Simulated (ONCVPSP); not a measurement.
# How hard is this praseodymium ONCV potential?

Pr, optimised norm-conserving Vanderbilt (ONCV), made with ONCVPSP 4.0.1 (PBE, scalar-relativistic). Core [Kr] 4d10, reference 4f2 5s2 5p6 (charge +3). Waves: 5s: rc 2.40 bohr, ncon 3, nbas 6, qcut 4.8 1/bohr, 1 projector; 5p: rc 2.10 bohr, ncon 5, nbas 8, qcut 7 1/bohr, 1 projector; d scattering state at 0.17 Ha: rc 2.20 bohr, ncon 4, nbas 8, qcut 4.1 1/bohr, 2 projectors, debl 1.1 Ha; 4f: rc 1.75 bohr, ncon 4, nbas 9, qcut 9.4 1/bohr, 3 projectors, debl 3.7 Ha. Local part: polynomial inside 1.30 bohr (lpopt 3, dvloc0 4 Ha). Core correction: Teter function, fcfact 5.6, rcfact 1.2.

In the d channel the program set the typed energies aside and used 0.050, 1.150 Ha.

**Question.** For each optimised wave give the share of its norm inside rc, the residual kinetic energy above qcut (Ha) and the cutoffs (Ha) for errors of 10, 1, 0.1 and 0.01 mHa per electron.

**Answer.**

| wave | norm inside rc | residual KE | 10 mHa | 1 mHa | 0.1 mHa | 0.01 mHa |
| --- | --- | --- | --- | --- | --- | --- |
| 5s | 0.960 | 5.9e-06 | 5.3 | 7.9 | 9.5 | 11.7 |
| 5p | 0.795 | 4.2e-06 | 12.7 | 17.2 | 20.5 | 23.4 |
| d projector 1 | 0.075 | 6.8e-05 | 4.8 | 6.6 | 8.4 | 13.2 |
| d projector 2 | 0.081 | 3.2e-04 | 6.1 | 7.6 | 9.8 | 21.7 |
| 4f | 0.905 | 4.4e-05 | 34.2 | 38.6 | 43.0 | 99.3 |
| f projector 2 | 0.093 | 4.3e-04 | 36.1 | 42.1 | 91.9 | 143.2 |
| f projector 3 | 0.061 | 5.8e-03 | 42.5 | 64.8 | 158.2 | 176.6 |

The occupied waves need 39 Ha and 43 Ha for 1 and 0.1 mHa. Note: ghosts flagged at negative energy: s at -28.1 eV; no localised positive-energy state flagged. A true bound ghost makes a file unfit for plane-wave use. 3 of 4 tests not solved or not reliable.

Time and hardware: the ONCVPSP run behind this took 4 s of wall time on one thread (processor not recorded).
